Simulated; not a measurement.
Consider the atomization: `N[SiH](F)[CH2][AlH2]` → Al• + C• + F• + 7 H• + N• + Si•.

Program: an electronic-structure code. Geometries: PBE0-D4/def2-TZVP. ΔE: electronic, gas phase. CBS: MP2 limit from def2 TZ/QZ plus the TZ coupled-cluster correction, frozen cores. This one scheme is used for every species, atoms too. DFT in def2-TZVPP. Open shells (•) are unrestricted, without spin–orbit coupling. Spin–orbit coupling would lower the free atoms: a little for Al, C, F, Si. Each species was taken in one conformer, which may not be the lowest. Close contacts that the SMILES don't draw, and that count in the energies: Al···F 2.03 Å in `N[SiH](F)[CH2][AlH2]`.

`N[SiH](F)[CH2][AlH2]`:

Z-matrix (Å, degrees):
```
Si
F 1 1.719
C 1 1.819 2 94.4
N 1 1.687 2 110.1 3 -120.9
Al 1 2.744 2 47.5 3 -4.8
H 1 1.477 2 100.8 3 124.1
H 3 1.092 1 112.5 2 110.4
H 3 1.091 1 113.9 2 -124.7
H 4 1.006 1 122.4 2 82.2
H 4 1.006 1 122.7 2 -78.7
H 5 1.590 1 113.5 2 -81.4
H 5 1.587 1 119.7 2 73.4
```

CCSD(T)/CBS gives +4186.4 kJ/mol.

(1) Another level gave +4194.7 kJ/mol. Which?
A. r2SCAN-D4/def2-TZVPP
B. B2PLYP/def2-TZVPP
C. SCS-MP2/def2-TZVPP
D. ωB97M-V/def2-TZVPP

Largest T1 diagnostic among the species: 0.018.

Answers

(1) D. ωB97M-V 4194.7, SCS-MP2/def2-TZVPP 4116.4, r2SCAN-D4 4173.8, B2PLYP 4123.2 kJ/mol.

The D4 term adds +41.7 kJ/mol with B3LYP and +21.9 kJ/mol with PBE0; it sums over pairs of atoms, weighted by their polarisabilities, and B3LYP, whose exchange is more repulsive, gets the larger term. In def2-TZVPP, CCSD(T) changes the Hartree–Fock value by +992.9 kJ/mol (the triples alone add +51.5 kJ/mol) and MP2 changes it by +1042.5 kJ/mol; breaking electron pairs costs correlation energy, which Hartree–Fock lacks.

B3LYP here is the variant with VWN-RPA as its local correlation; programs differ in this.

For atomizations the MP2-based limit and the directly extrapolated one differ by several kJ/mol either way, and by 10 to 25 for some Ge, Se and Sn compounds, so smaller differences from it don't rank the levels.

Wall-clock times of runs on species here (12 atoms): PBE0-D4/def2-TZVPP single point, 1.3 s; r2SCAN-D4/def2-TZVPP single point, 1.8 s; wB97M-V/def2-TZVPP single point, 4.3 s; PBE0-D4/def2-TZVP relaxation, 16 s; CCSD(T)/def2-TZVPP single point, 51 s. They ran on 4 threads of AMD EPYC 9R45. The hosts were shared with other jobs. The program was a development build.
